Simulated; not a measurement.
The numbers below are computed, except where a source is named.
Yb LXVI, 5 electrons, occupied as 1s1.5 2s2 2p1.5 (fractional occupations, a model configuration).

Code: a radial shooting solver on a logarithmic mesh with Libxc functionals. Model: Dirac Kohn-Sham, LDA (Slater exchange, Perdew-Wang correlation), spin-unpolarised, spherical densities, finite nucleus; open shells are shared between the two j in proportion to 2j + 1; Fermi nuclear charge, rms radius 5.3108 fm.

Energy parts (eV):
part                      energy
total                 -165649.35
kinetic                191892.73
electron-nucleus      -361923.52
Hartree                  5922.32
exchange-correlation    -1540.88

Orbitals (lengths in bohr, moments of r in powers of bohr; r(max) is where P^2 peaks; r(90%) holds 90 % of the orbital's charge):
orbital  occ.  eigenvalue (eV)  r(90%)   r(max)  small-component weight
1s1/2     1.5        -68825.99  0.0355  0.01234                6.94e-02
2s1/2       2        -16712.19   0.123  0.06878                1.69e-02
2p1/2     0.5        -16505.85   0.107  0.05090                1.69e-02
2p3/2       1        -15319.39   0.116  0.05696                1.56e-02

The highest occupied level is 2p3/2 at -15319.4 eV. The electron density at the nucleus is 7.849e+05 e/bohr^3. The density falls to 0.001 e/bohr^3 at r = 0.31 bohr. Summed over all electrons, <r^2> = 0.02453 bohr^2, which gives a Langevin (diamagnetic) susceptibility term of -0.0194 x 10^-6 cm^3/mol.

The run behind this took 0.03 s of wall time on one thread (processor not recorded).
